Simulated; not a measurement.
An input meant for ZrCp2(CN)2 (C₁₂H₁₀N₂Zr) (charge 0, singlet).

```yaml
crystal:
  periodic: [false, false, false]
  atoms:
    - {symbol: Zr, position_ang: [0.407073, 0.000531, 0.002246]}
    - {symbol: C, position_ang: [-1.547907, 0.178703, 1.553873]}
    - {symbol: C, position_ang: [-0.631494, 1.194361, 1.952038]}
    - {symbol: C, position_ang: [0.541849, 0.555411, 2.460923]}
    - {symbol: C, position_ang: [0.350126, -0.852762, 2.376698]}
    - {symbol: C, position_ang: [-0.936591, -1.088622, 1.800697]}
    - {symbol: H, position_ang: [-2.551165, 0.341440, 1.141637]}
    - {symbol: H, position_ang: [-0.786764, 2.277773, 1.874921]}
    - {symbol: H, position_ang: [1.437682, 1.065643, 2.833893]}
    - {symbol: H, position_ang: [1.067563, -1.622089, 2.682961]}
    - {symbol: H, position_ang: [-1.378321, -2.073268, 1.601263]}
    - {symbol: C, position_ang: [-1.390003, -0.628288, -1.598465]}
    - {symbol: C, position_ang: [-0.197660, -1.183684, -2.144755]}
    - {symbol: C, position_ang: [0.661946, -0.104946, -2.512277]}
    - {symbol: C, position_ang: [-0.010087, 1.118959, -2.223945]}
    - {symbol: C, position_ang: [-1.272667, 0.799775, -1.642775]}
    - {symbol: H, position_ang: [-2.256068, -1.195429, -1.235383]}
    - {symbol: H, position_ang: [0.034849, -2.250074, -2.245061]}
    - {symbol: H, position_ang: [1.672945, -0.202533, -2.927108]}
    - {symbol: H, position_ang: [0.385823, 2.125555, -2.398339]}
    - {symbol: H, position_ang: [-2.032440, 1.523103, -1.321379]}
    - {symbol: C, position_ang: [1.738922, 1.805126, 0.011051]}
    - {symbol: N, position_ang: [2.464834, 2.735510, 0.027646]}
    - {symbol: C, position_ang: [1.748457, -1.796889, -0.022161]}
    - {symbol: N, position_ang: [2.479108, -2.723296, -0.048208]}
basis:
  gaussian: {orbitals: def2-mTZVP}
hamiltonian: {xc: {name: HF}}
correlation: {method: mp2, frozen_orbitals: {Zr: 0}}
accuracy: high
output: {forces: true}
```

```sh
$ dft run in.yaml --threads 2 --pin off --events-out ev --progress --plain --max-ram 32768MiB --backend cuda --devices 0, --max-vram 18GiB
```

Shortened log:

```
Functional definition: HF
Error: "frozen_orbitals" has no count for C
```

Question: What is wrong with this run?

Answer: Frozen orbitals are typed for one element alone, and the program wants a count for each (the count typed has to fit that element's core, too). The program refused the input.

Time and hardware: the run behind this (25 atoms in its input) lasted 2.9 s of wall time on one NVIDIA H100 GPU, with 2 threads of AMD EPYC 7R13. The host and GPU were shared with other jobs. The program was a development build.
